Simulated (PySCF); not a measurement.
**Electron correlation in No¹⁰⁰⁺ (nobelium, charge +100)**

1s2, closed-shell 1S. Calculation: PySCF 2.14, in an uncontracted even-tempered set (15 s from 410 bohr⁻², ratio 2.2; 7 p from 620 bohr⁻², ratio 2.4; 4 d from 1900 bohr⁻², ratio 2.4; 3 f from 2800 bohr⁻², ratio 2.4; 3 g from 4200 bohr⁻², ratio 2.4); no relativity, point nucleus. Frozen: nothing; 2 electrons correlated; the 11 highest virtual orbitals of each spin left out.

With two correlated electrons CCSD is exact within the correlated space (frozen core and kept virtual orbitals).

```tsv
level	correlation energy (mhartree)
CCSD	-45.87
```

Diagnostics: T1 = 2.1e-07, D1 = 0.0000, largest double amplitude 0.000.

A non-relativistic calculation at this Z misses sizeable relativistic shifts.

Cost of the coupled-cluster step: of the order of 6 core-seconds, for 2 correlated electrons.

At this charge a non-relativistic calculation is a model, useful for the Z dependence of the correlation energy.
